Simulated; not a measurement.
Problem. All-electron atom: neutral roentgenium in [Rn] 5f14 6d9 7s1 7p1 (a chosen configuration; the ground configuration is not known). All-electron calculation, scalar-relativistic Kohn-Sham, LDA (Slater exchange, Perdew-Wang correlation), spin-polarised, spherical densities, finite nucleus; open shells are filled with parallel spins first (spin-orbit coupling, left out, can overturn this in heavy ions); Fermi nuclear charge, rms radius 6.05 fm (estimated from 0.836 A^(1/3) + 0.57 fm). Program: a radial shooting solver on a logarithmic mesh with Libxc functionals. Some entries of the table are withheld. Estimate them.

| orbital | occ. | eigenvalue (eV) | <1/r> (bohr^-1) | r(max) (bohr) |
|---|---|---|---|---|
| 1s up | 1 | -187349.5 | 182.5 | 0.005409 |
| 1s down | 1 | -187349.5 | 182.5 | 0.005409 |
| 2s up | 1 | -37964.06 | 43.11 | 0.03495 |
| 2s down | 1 | -37964.02 | 43.11 | 0.03495 |
| 2p up | 3 | -28731.17 | 30.98 | 0.03225 |
| 2p down | 3 | -28731.13 | 30.98 | 0.03225 |
| 3s up | 1 | -10144.51 | 15.40 | 0.1010 |
| 3s down | 1 | -10144.48 | 15.40 | 0.1010 |
| 3p up | 3 | -7678.056 | 12.12 | 0.1093 |
| 3p down | 3 | -7678.028 | 12.12 | 0.1093 |
| 3d up | 5 | -6147.501 | 10.92 | 0.09049 |
| 3d down | 5 | -6147.466 | 10.92 | 0.09049 |
| 4s up | 1 | -2877.356 | 6.738 | 0.2239 |
| 4s down | 1 | -2877.313 | 6.738 | 0.2239 |
| 4p up | 3 | -2078.873 | 5.499 | 0.2500 |
| 4p down | 3 | -2078.829 | 5.499 | 0.2500 |
| 4d up | 5 | -1496.770 | 4.922 | 0.2528 |
| 4d down | 5 | -1496.721 | 4.922 | 0.2528 |
| 4f up | 7 | -951.6605 | 4.565 | 0.2130 |
| 4f down | 7 | -951.6140 | 4.565 | 0.2130 |
| 5s up | 1 | -737.0525 | 3.193 | 0.4465 |
| 5s down | 1 | -736.9670 | 3.193 | 0.4465 |
| 5p up | 3 | -471.2774 | 2.616 | 0.5108 |
| 5p down | 3 | -471.1896 | 2.616 | 0.5108 |
| 5d up | 5 | -260.3337 | 2.229 | 0.5625 |
| 5d down | 5 | -260.2308 | 2.229 | 0.5625 |
| 6s up | 1 | -130.5074 | 1.437 | 0.8906 |
| 6s down | 1 | -130.1976 | 1.439 | 0.8902 |
| 5f up | 7 | -67.4145 | 1.779 | 0.6261 |
| 5f down | 7 | -67.2452 | 1.781 | 0.6260 |
| 6p up | 3 | -60.5891 | (1) | 1.084 |
| 6p down | 3 | -60.0487 | (2) | 1.082 |
| 7s up | 1 | -11.4608 | 0.5147 | (3) |
| 7s down | 0 | -10.2821 | 0.5144 | (4) |
| 6d up | 5 | -10.2210 | 0.7238 | 1.435 |
| 6d down | 4 | -9.2742 | 0.7300 | 1.427 |
| 7p up | 1 | -2.5459 | 0.3046 | 3.248 |
| 7p down | 0 | -1.6697 | 0.2831 | 3.364 |

Solution. 
(1) 6p up <1/r> (bohr^-1): 1.100
(2) 6p down <1/r> (bohr^-1): 1.103
(3) 7s up r(max) (bohr): 2.112
(4) 7s down r(max) (bohr): 2.105

Run time: the calculation behind this took 0.39 s on one thread (processor not recorded).
